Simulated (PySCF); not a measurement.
# Correlation energy of Cd⁺ (cadmium, charge +1)

[Kr] 4d10 5p1, 2P determinant (an excited configuration). Computed with PySCF 2.14 in Sapporo-DKH3-TZP-2012, with scalar relativity by spin-free X2C-1e. Frozen: [Ar] 3d10; 19 electrons correlated.

```tsv
level	correlation energy (mhartree)
CCSD	-629.28
(T)	-15.78
CCSD(T)	-645.06
```

Diagnostics: T1 = 0.0066, D1 = 0.0220, largest double amplitude 0.034.

Problem. Is a single reference adequate?

Solution. Yes, within this model without spin-orbit coupling: T1 lies below 0.03 and no double amplitude reaches 0.07.

The basis was made for the ground configuration and has no added diffuse functions, which can raise the energy of the promoted electron.
